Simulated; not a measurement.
C₃H₇FSi, SMILES `C=CC[SiH2]F` at its PBE0-D4/def2-TZVP geometry, where that method's forces vanish. Total charge 0; spin multiplicity 1.

```xyz
12

C    -1.3988   -0.9157   -1.0695
C    -0.8766   -0.6780    0.1280
C     0.5795   -0.5327    0.4190
Si    0.9901    1.2917    0.4031
F     2.4900    1.5272    0.9213
H    -2.4707   -0.9721   -1.2155
H    -0.7726   -1.0710   -1.9427
H    -1.5492   -0.5246    0.9693
H     1.1900   -1.0355   -0.3364
H     0.8384   -0.9514    1.3960
H     0.0804    2.0398    1.3060
H     0.8994    1.8222   -0.9785
```

Q: What forces (eV/Å) does PBE-D4/def2-TZVPP give on these atoms in the Gaussian-basis code of the program? (Best estimate.)

A: The calculation gave: 
```
C1  -0.173 -0.066 -0.347
C2   0.185  0.058  0.324
C3  -0.047 -0.037  0.008
Si4 -0.360 -0.018 -0.118
F5   0.585  0.104  0.199
H6  -0.223 -0.014 -0.047
H7   0.123 -0.035 -0.189
H8  -0.134  0.038  0.189
H9   0.129 -0.096 -0.147
H10  0.065 -0.072  0.195
H11 -0.121  0.083  0.097
H12 -0.030  0.055 -0.165
```

Wall times of runs on this molecule (12 atoms): PBE-D4/def2-TZVPP single point, 3.6 s on 2 threads; PBE0-D4/def2-TZVP vibrational analysis, 81 s on one NVIDIA H100 GPU, with 2 threads. The processor was AMD EPYC 7R13. The hosts and some GPUs were shared, and the program was a development build.
